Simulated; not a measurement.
Question: Method: scalar-relativistic Kohn-Sham, LB94 model potential, spin-polarised, spherical densities, finite nucleus; open shells are filled with parallel spins first; Fermi nuclear charge, rms radius of each element as measured or else 0.836 A^(1/3) + 0.57 fm; computed with a radial shooting solver on a logarithmic mesh with Libxc functionals. Response by self-consistent Sternheimer equations with the Hartree and adiabatic LDA kernel, the relativistic mass of each level held fixed and spin-orbit coupling left out. For heavy and open-shell atoms this level of theory can miss by tens of per cent. Estimate the static dipole polarisabilities of Zn3+ ([Ar] 3d9) and Zn6+ ([Ar] 3d6) and the C6 coefficients of the three pairs.

Answer: alpha = 1.466 and 0.4981 bohr^3; C6 = 3.352 (Zn3+-Zn3+), 1.550 (Zn3+-Zn6+), 0.7638 (Zn6+-Zn6+) hartree bohr^6.

Cost: of two timed runs behind this, the shorter took 0.86 s of wall time and the longer 0.91 s, on one thread (processor not recorded).
